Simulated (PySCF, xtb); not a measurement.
CH₄AlClOSe, SMILES C[O][Al]([Cl])[SeH]. One conformer was computed; it need not be the lowest.

Harmonic wavenumbers (cm⁻¹) from GFN2-xTB in xtb at its own minimum, in rising order: 4, 77, 102, 134, 164, 191, 254, 316, 491, 566, 705, 1137, 1139, 1216, 1416, 1476, 1477, 2032, 2965, 2969, 2977.

Problem. What does PBE-D3(BJ)/def2-SVP (PySCF) give at its own minimum? (An estimate is asked for; the answer gives what the named calculation found.)

Solution. 73, 79, 86, 106, 202, 206, 222, 334, 537, 599, 738, 1140, 1145, 1204, 1422, 1425, 1430, 2360, 2921, 3001, 3008. Paired by order, the mean absolute difference is 42 cm⁻¹ and the zero-point energies are 31.2 and 31.8 kcal/mol.
